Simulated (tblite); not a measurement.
Computed values, GFN2-xTB/tblite, gas phase, harmonic and unscaled. Errors from tens to a few hundred cm⁻¹ against measured bands are possible. Modes of hydrogen on phosphorus and silicon can be 10 to 20 % off. One conformer each. Thermal functions are those of the rigid rotor and harmonic oscillator, without mixing of conformers.

**Question.** Order these by their ideal-gas entropy at 298.15 K and 1 bar, highest first (J/(mol K)).
A. `C=Cc1cpcn1CC`
B. `FC(=O)c1sccc1`
C. `COC(=O)c1ccco1`
D. `CN(C)[Si@@H](C)S[SiH2]N`
E. `C#CPC1=CC=C(Cl)C=C1`
F. `C#Cc1ccc(-c2ccc(C=S)s2)s1`
G. `CCC1=CC(=O)OC1=O`

**Answer.** D (501.1), F (496.7), E (425.4), A (402.2), C (387.7), G (380.2), B (353.0).

```csv
SMILES,atoms,mass (u),symmetry number,modes under 300 cm⁻¹,ZPE (kJ/mol),S translation (J/(mol K)),S rotation,S vibration,S,Cp
CN(C)[Si@@H](C)S[SiH2]N,22,166.04,1,14,448.9,172.6,126.9,201.6,501.1,214.1
C#Cc1ccc(-c2ccc(C=S)s2)s1,20,233.96,1,10,330.8,176.9,136.8,183.0,496.7,215.8
C#CPc1ccc(Cl)cc1,16,167.99,1,7,278.2,172.8,128.8,123.8,425.4,163.4
C=Cc1cpcn1CC,19,139.06,1,6,401.6,170.4,123.6,108.2,402.2,155.7
COC(=O)c1ccco1,15,126.03,1,6,286.2,169.2,119.9,98.6,387.7,131.4
CCC1=CC(=O)OC1=O,15,126.03,1,5,286.7,169.2,121.3,89.7,380.2,134.0
O=C(F)c1cccs1,11,129.99,1,3,174.5,169.6,119.2,64.2,353.0,112.9
```

Entropies and Cp are for 298.15 K and 1 bar.

Cost: 3 of the runs behind this (GFN2-xTB harmonic vibrations; inputs of 15 to 22 atoms) took 0.36 to 4.2 s of wall time each, on 1 to 2 threads of various Arm Neoverse and Intel Xeon processors. The hosts were shared, so the times are rough.
